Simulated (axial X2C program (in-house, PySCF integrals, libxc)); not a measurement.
Which molecule has these constants?

Calculated with an axial X2C code built on PySCF integrals, spin-free (one-electron X2C) or two-component (2c: spin–orbit coupling with atomic mean-field Coulomb and Gaunt terms, which also bring small scalar terms), in Dyall basis sets with cores contracted in-house; open shells are unrestricted.

A two-component PBE0 calculation in a Dyall 3-zeta basis gave Re = 2.890 Å, ωe = 223.0 cm⁻¹, De = 0.36 eV, dipole magnitude 2.82 D, Ω = 1/2.

**Question.** Which molecule is it?
A. NaBa
B. NaRa
C. NaCa
D. NaBe

**Answer.** D. The others have NaRa 4.121 Å and 79.4 cm⁻¹ (Ω = 1/2); NaCa 3.673 Å and 110.8 cm⁻¹ (Ω = 1/2); NaBa 3.920 Å and 98.7 cm⁻¹ (Ω = 1/2).

Each entry is the lowest single determinant of a limited PBE0 search at one distance. De goes to single-determinant-based atoms at the same level (for ions the charge split of lowest energy) and is withheld (n/a) where an atom does not fit its ground term or J level. Main or longest-lived isotopes.

Timing: 4 timed runs behind this (inputs of 2 atoms) took 1.8 to 13 s of wall time each, on one thread of various Arm Neoverse and Intel Xeon processors (where recorded). Some hosts were shared with other jobs.
